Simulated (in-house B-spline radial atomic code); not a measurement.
Ionisation energies along the 106-electron series, configuration [Rn] 5f14 6d5 7s1, as differences of self-consistent energies. NIST's values go from ground level to ground level; the uncertainty of those that are theory runs from under 0.1 % in few-electron ions to several per cent in heavy many-electron ones. Computed with an all-electron radial atomic-structure program (B-spline basis): non-relativistic Hartree-Fock, average of the configuration, point nuclei.

For ions that NIST doesn't list, the configuration is carried over from the isoelectronic series.

This level leaves out relativity, spin-orbit splitting included, which matters for heavy ions.

```
  ion  configuration after  ionisation energy (eV)  IE/(q+1)² (eV)  -ε less Coulomb ΔSCF (eV)
 Mt3+        [Rn] 5f14 6d5                   29.59          1.8496                   0.094748
 Ds4+        [Rn] 5f14 6d5                       ?               ?                          ?
 Rg5+        [Rn] 5f14 6d5                   51.26           1.424                    0.09779
 Cn6+        [Rn] 5f14 6d5                       ?               ?                          ?
 Fl8+        [Rn] 5f14 6d5                   90.02          1.1114                     0.1026
 Mc9+        [Rn] 5f14 6d5                  104.47          1.0447                    0.10408
Lv10+        [Rn] 5f14 6d5                  119.65         0.98884                    0.10549
Ts11+        [Rn] 5f14 6d5                  135.54         0.94123                    0.10683
Og12+        [Rn] 5f14 6d5                  152.12         0.90012                    0.10812
```

(1) Fill in the row of Ds4+.

(2) Fill in the row of Cn6+.

Results:

(1) ionisation energy (eV): 39.98; IE/(q+1)² (eV): 1.5992; -ε less Coulomb ΔSCF (eV): 0.09618.

(2) ionisation energy (eV): 63.39; IE/(q+1)² (eV): 1.2937; -ε less Coulomb ΔSCF (eV): 0.099434.

Timing: 18 timed runs behind this took 0.1 to 0.18 s of wall time each (median 0.15 s), on one thread (processor not recorded).
